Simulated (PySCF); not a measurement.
This PySCF input asks for the NMR shieldings of `C([AsH]CC#C)[SiH2]C`, C₅H₁₁AsSi; the geometry comes from GFN2-xTB.

```python
import basis_set_exchange as bse
import numpy as np
from pyscf import gto, dft
from pyscf.prop import nmr

atoms = """
C    -3.093976    1.775159    0.359507
C    -2.719680    0.811873   -0.247213
C    -2.245703   -0.361807   -0.934708
As   -1.322961   -1.585416    0.352673
C     0.313279   -0.494893    0.590914
Si    1.541690   -0.533397   -0.859110
C     2.941489    0.708131   -0.544993
H    -3.439776    2.629677    0.860649
H    -1.554630   -0.075340   -1.731553
H    -3.095198   -0.893346   -1.375540
H    -0.778660   -2.461524   -0.756121
H    -0.026052    0.522968    0.801066
H     0.812689   -0.840550    1.500316
H     2.083439   -1.897406   -0.977838
H     0.871075   -0.188807   -2.125977
H     3.414905    0.542727    0.418273
H     3.707518    0.615517   -1.307875
H     2.581791    1.732753   -0.563645
"""
names = dict.fromkeys(["C", "As", "Si", "H"], "pcSseg-1")
basis = {el: gto.basis.parse(bse.get_basis(n, elements=[el], fmt="nwchem")) for el, n in names.items()}
mol = gto.M(atom=atoms, basis=basis, charge=0, verbose=0)
mf = dft.RKS(mol, xc="PBE0")
mf.grids.level = 2
mf.grids.alignment = dft.numint.BLKSIZE   # the property module wants whole blocks of grid points
mf.conv_tol = 1e-9
mf.kernel()

calc = nmr.RKS(mf)   # GIAO
C = mf.mo_coeff
Co = C[:, mf.mo_occ > 0]
resp = mf.gen_response(singlet=True, hermi=2)
def vind(x):   # induced exchange potential for any number of trial vectors
    d = np.einsum("pi,xij,qj->xpq", C, 2 * x.reshape(-1, C.shape[1], Co.shape[1]), Co, optimize=True)
    return np.einsum("xpq,pi,qj->xij", resp(d - d.transpose(0, 2, 1)), C, Co, optimize=True).ravel()
mo1, _ = nmr.rhf.solve_mo1(calc, with_cphf=vind)
sigma = calc.kernel(mo1)
for i, s in enumerate(sigma):   # ppm
    print("%2d %-2s %9.2f" % (i, mol.atom_pure_symbol(i), np.trace(s) / 3))
```

Q: What does it print?

A: 
```
 0 C     111.72
 1 C      99.70
 2 C     174.91
 3 As   1501.58
 4 C     188.37
 5 Si    389.84
 6 C     190.38
 7 H      30.31
 8 H      28.83
 9 H      29.42
10 H      28.08
11 H      31.02
12 H      31.19
13 H      27.55
14 H      27.42
15 H      31.50
16 H      31.56
17 H      31.46
```

These numbers come from an equivalent density-fitted implementation of the same equations, which agrees with the script to about 0.01 ppm for H and up to a few tenths of a ppm for heavy atoms, so last digits may differ.

Relativistic effects, spin–orbit coupling among them, are left out; they matter for As and for the light atoms bonded to it.

Size and cost of the density-fitted run: 205 basis functions, 71 s wall time on 1 thread of an Arm Neoverse N1, shared host; peak memory 0.94 GiB.
